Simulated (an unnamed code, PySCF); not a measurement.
Caution: the highest occupied level lies above zero, so the state may not be bound. This singlet lies 0.12 eV below the relaxed triplet at the level frozen-core CCSD(T)/aug-cc-pVDZ // B3LYP-D3(BJ)/def2-TZVPD (unnamed code); other levels give the other order.

B3LYP has the VWN-RPA correlation part, as in Gaussian. 

```xyz
6

O     -1.7790     1.0888     0.2585
C     -1.0028     0.1203     0.1171
B      0.4872    -0.0601     0.4244
O      1.4625    -0.0228    -0.5657
H     -1.4766    -0.8996    -0.0650
H      2.3086    -0.2266    -0.1693
```

Charge -1, multiplicity 1.

Q: Give the Mulliken and meta-Löwdin atomic charges from PySCF 2.14.0 with B3LYP-D3(BJ)/def2-TZVPD.

A: 
```csv
atom,Mulliken (e),meta-Löwdin (e)
O1,-0.62,-0.57
C2,0.32,0.08
B3,-0.75,-0.27
O4,-0.42,-0.57
H5,0.22,-0.01
H6,0.24,0.33
```
